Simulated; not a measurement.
C₆H₈CuO₁₀²⁻ (relaxed from a model of cis-[Cu(MeOH)2(ox)2]2-, whose bonding it doesn't keep), 25 atoms. Hardware: 2 threads of AMD EPYC 7R13 on a shared host and a share (18 GiB) of an NVIDIA H100 80GB HBM3.

Correlated methods freeze 25 core orbitals. Single mean-field runs in def2-TZVP are fitted with def2-universal-jkfit. A multiply charged anion in the gas phase is held together partly by the finite basis.

Question: How many basis functions does each of these runs have, and roughly what does it cost? PBE0-D4/def2-SVP, charge -2 doublet, energy, from earlier orbitals; r2SCAN-D4/def2-TZVP, charge -2 doublet, energy, from earlier orbitals; PBE0-D4/def2-TZVP, charge -2 doublet, energy, from earlier orbitals; B2PLYP/def2-TZVP, charge -2 doublet, energy, from earlier orbitals; MP2/def2-SVP, charge -2 doublet, energy, from earlier orbitals; HF/STO-3G, charge -2 doublet, energy; RPA@PBE/def2-SVP, charge -2 doublet, energy, from earlier orbitals; PBE-D4/def2-TZVP, charge -2 doublet, energy and forces, from earlier orbitals; PBE-D4/def2-SVP, charge -2 doublet, energy, from earlier orbitals; PBE-D4/def2-SVP, charge -2 doublet, relaxation, 36 steps; PBE-D4/def2-SVP, charge -2 doublet, energy with a search over starts.

Answer: Other jobs shared the machine, so times can vary by a factor of up to 3.

```csv
run,functions,fitting or Cholesky vectors,wall time,peak host memory (GiB)
"PBE0-D4/def2-SVP, charge -2 doublet, energy, from earlier orbitals",295,2934,15 s,0.98
"PBE-D4/def2-SVP, charge -2 doublet, energy, from earlier orbitals",295,3226,16 s,1
"PBE0-D4/def2-TZVP, charge -2 doublet, energy, from earlier orbitals",589,1628,17 s,1.1
"PBE-D4/def2-TZVP, charge -2 doublet, energy and forces, from earlier orbitals",589,1628,18 s,1.1
"r2SCAN-D4/def2-TZVP, charge -2 doublet, energy, from earlier orbitals",589,1628,18 s,1.2
"HF/STO-3G, charge -2 doublet, energy",106,1468,19 s,0.76
"MP2/def2-SVP, charge -2 doublet, energy, from earlier orbitals",295,2934,20 s,0.89
"RPA@PBE/def2-SVP, charge -2 doublet, energy, from earlier orbitals",295,2934,20 s,1.4
"PBE-D4/def2-SVP, charge -2 doublet, energy with a search over starts",295,3226,23 s,0.99
"B2PLYP/def2-TZVP, charge -2 doublet, energy, from earlier orbitals",589,1628,23 s,2.5
"PBE-D4/def2-SVP, charge -2 doublet, relaxation, 36 steps",295,3226,3.1 min,0.97
```
